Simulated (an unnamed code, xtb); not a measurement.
**Two isomers of C3H9SSb**

We compare X, `C[CH2][Sb]([CH3])[SH]`, a singlet, with Y, `C[CH](C)[SbH][SH]`, a singlet. Both are isolated molecules in the gas phase, relaxed with r2SCAN-D4/def2-SVP; the shapes shown needn't be the lowest conformers.

X (Å):

```xyz
14

C    -1.5361   -1.3068    0.5902
C    -0.5559   -0.2771    0.0426
C     0.7390    0.4000    2.8708
S     2.2786    1.7071    0.0627
Sb    1.4287   -0.4216    0.9722
H    -2.5210   -1.2235    0.0995
H    -1.7047   -1.1803    1.6726
H    -1.1824   -2.3389    0.4290
H    -0.4024   -0.3962   -1.0425
H    -0.9097    0.7541    0.2114
H     0.2248   -0.3831    3.4494
H     1.6058    0.7572    3.4450
H     0.0470    1.2369    2.6926
H     1.1817    2.4261    0.3977
```

Y (Å):

```yaml
atoms:
  - { symbol: C, position_ang: [-0.7125, -1.9817, 1.2430] }
  - { symbol: C, position_ang: [-0.8092, -0.9008, 0.1757] }
  - { symbol: C, position_ang: [0.5485, -0.4693, -0.3662] }
  - { symbol: S, position_ang: [-4.0796, -0.2324, 1.1093] }
  - { symbol: Sb, position_ang: [-1.8733, 0.8637, 0.9932] }
  - { symbol: H, position_ang: [-0.1021, -1.6522, 2.1023] }
  - { symbol: H, position_ang: [-1.7086, -2.2669, 1.6182] }
  - { symbol: H, position_ang: [-0.2361, -2.8914, 0.8350] }
  - { symbol: H, position_ang: [-1.4526, -1.2510, -0.6495] }
  - { symbol: H, position_ang: [0.4622, 0.2939, -1.1570] }
  - { symbol: H, position_ang: [1.0846, -1.3322, -0.8014] }
  - { symbol: H, position_ang: [1.1949, -0.0600, 0.4299] }
  - { symbol: H, position_ang: [-2.1881, 1.4805, -0.5825] }
  - { symbol: H, position_ang: [-4.1693, -0.1061, 2.4517] }
```

Runs give these differences E(Y) − E(X): GFN2-xTB −2.6 kcal/mol; HF/STO-3G +8.7 kcal/mol (at GFN2-xTB geometries); r2SCAN-D4/def2-SVP//GFN2-xTB +2.6 kcal/mol.

Q: Estimate E(Y) − E(X) at the level CCSD(T)/def2-SVP + ΔMP2/def2-TZVPP.

A: Not settled: CCSD(T)/def2-SVP + ΔMP2/def2-TZVPP gives E(Y) − E(X) = +5.2 kcal/mol, but this leans on the basis-set step: CCSD(T) alone gives +0.9 kcal/mol.

The same difference at several levels:

```
                             level            geometry  E(Y) − E(X) (kcal/mol)  departure from the last row (kcal/mol)  job, with rough time for the two
                          GFN2-xTB            GFN2-xTB                      −2.6                                    −7.8                      optimisation
                         HF/STO-3G            GFN2-xTB                      +8.7                                    +3.5               single point, 1.2 s
      r2SCAN-D4/def2-SVP//GFN2-xTB            GFN2-xTB                      +2.6                                    −2.6               single point, 6.9 s
                r2SCAN-D4/def2-SVP  r2SCAN-D4/def2-SVP                      +2.5                                    −2.7             optimisation, 1.7 min
                       HF/def2-SVP  r2SCAN-D4/def2-SVP                      +2.5                                    −2.6           part of the CCSD(T) run
                      MP2/def2-SVP  r2SCAN-D4/def2-SVP                      +1.7                                    −3.5           part of the CCSD(T) run
                  CCSD(T)/def2-SVP  r2SCAN-D4/def2-SVP                      +0.9                                    −4.2                      single point
CCSD(T)/def2-SVP + ΔMP2/def2-TZVPP  r2SCAN-D4/def2-SVP                      +5.2                                                       single point, 2 min
```

As drawn, Y has 1 C–C, 1 Sb–H in place of 1 C–Sb, 1 C–H.

GFN2-xTB puts the two in the other order. The largest departure from CCSD(T)/def2-SVP + ΔMP2/def2-TZVPP is that of GFN2-xTB, 7.8 kcal/mol. The last row adds to CCSD(T) the change of the MP2 difference between the two basis sets, here +4.2 kcal/mol, a large step that makes the value less sure.

With harmonic frequencies from r2SCAN-D4/def2-SVP (ideal gas, rigid rotor, one conformer each, 298.15 K, 1 atm): on the last row, ΔE + ΔZPE = +4.7 kcal/mol. A mode under 50 cm⁻¹ makes harmonic enthalpies and free energies unreliable, so none is given.

The correlated steps freeze 12 core orbitals; the filled d shell of Sb is correlated, in a basis made for valence electrons. Atoms past krypton carry core potentials in the def2 sets, other sets are all-electron and non-relativistic, and no spin–orbit term is included. Codes used: unnamed code, xtb 6.7.1; the last row on 2 threads of Arm Neoverse V1 on a shared host.
